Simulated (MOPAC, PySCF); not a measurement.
CH4OSi2, SMILES `[SiH](=O)C=[SiH2]` (O–Si–C–Si torsion 0°), neutral singlet in the gas phase. 

Cartesian coordinates (Å):
SMILES: O=[SiH]C=[SiH2]
```xyz
8

O     -2.0401     1.2520    -0.3056
Si    -1.5504    -0.1740    -0.0709
C      0.1792    -0.6562     0.1056
Si     1.4302     0.5106     0.0152
H     -2.4718    -1.3305     0.0373
H      0.4275    -1.6998     0.2706
H      1.1689     1.9385    -0.2056
H      2.8564     0.1593     0.1534
```
Charge 0, spin multiplicity 1.

All levels are single points at this geometry (B3LYP-D3(BJ)/def2-TZVP); Pople sets use spherical d functions. Orbital energies aren't observables, and empty levels follow the basis.

```
level                            HOMO (eV)  LUMO (eV)  gap (eV)  dipole (D)  vertical IE, Delta-SCF (eV)
-------------------------------  ---------  ---------  --------  ----------  ---------------------------
TPSSh-D3(BJ)/def2-TZVP in PySCF      -6.73      -2.97      3.77        4.82                            –
B3LYP/6-311+G** in PySCF             -7.29      -2.84      4.45        5.06                            –
M06-2X/6-31G* in PySCF               -8.32      -1.56      6.76        4.83                            –
HF/3-21G in PySCF                    -9.44       0.77     10.21        4.98                            –
HF/6-31G* in PySCF                   -9.54       0.74     10.28        5.47                            –
HF/STO-3G in PySCF                   -5.56       5.98     11.54        3.11                            –
AM1 in MOPAC                         -9.58      -1.26      8.32        3.35                            –
PM3 in MOPAC                         -8.58      -1.10      7.48        3.36                            –
PM7 in MOPAC                         -9.84      -1.96      7.88        4.27                            –
```
